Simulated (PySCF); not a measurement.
Am²⁺: ionisation energy

Am²⁺ [Rn] 5f7 (8S) → Am³⁺ [Rn] 5f6 (7F), as a difference of total energies. All numbers are calculated (PySCF 2.14, scalar relativity by spin-free X2C-1e, in cc-pVDZ-X2C (9s8p6d4f1g, 100 functions)). Correlated levels: valence: [Xe] 4f14 5d10 frozen; valence and next inner shell: [Kr] 4d10 4f14 frozen. The calculations carry no spin-orbit coupling.

| method | ionisation energy (eV) |
| --- | --- |
| UHF | 21.219 |
| LDA | 24.183 |
| PBE | 23.903 |
| PBE0 | 23.509 |
| MP2 (valence) | 23.150 |
| SCS-MP2 (valence) | 22.387 |
| SCS-MP2 (valence and next inner shell) | 22.527 |

**Question.** Estimate what r2SCAN gives.

**Answer.** 23.566 eV, closest to PBE0 among the rows shown.

**Question.** Estimate what MP2 (valence and next inner shell) gives.

**Answer.** 23.247 eV, closest to MP2 (valence) among the rows shown.

A first-order spin-orbit estimate (lowest level to lowest level, LS coupling) adds -0.765 eV.

Errors of the correlated levels include the incompleteness of this basis and the frozen core.

For comparison: 21.7 ± 0.4 eV (semi-empirical (NIST evaluation); NIST Atomic Spectra Database, ionization energies).
